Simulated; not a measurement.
Br₂Ge, triplet, geometry from GFN2-xTB (the spin is typed, not shown lowest).

Input for the program:
Input:
```yaml
crystal:
  periodic: [false, false, false]
  atoms:
    - {symbol: Ge, position_ang: [0.01662620, 0.00626078, 1.00353305]}
    - {symbol: Br, position_ang: [1.08727208, -1.65040649, -0.46661885]}
    - {symbol: Br, position_ang: [-1.10247318, 1.64468236, -0.45089707]}
basis:
  gaussian:
    orbitals: STO-3G
hamiltonian:
  xc: pbe
magnetization: {spin_polarized: true, initial_magnetization: 2}
scf: {lower_state_search: off}
```

### Question
What does this run give for the number of basis functions, total energy, <S^2>?

### Answer

```json
{
  "number_of_basis_functions": "54",
  "total_energy": "-7143.7670 Eh",
  "<S^2>": "2.002"
}
```
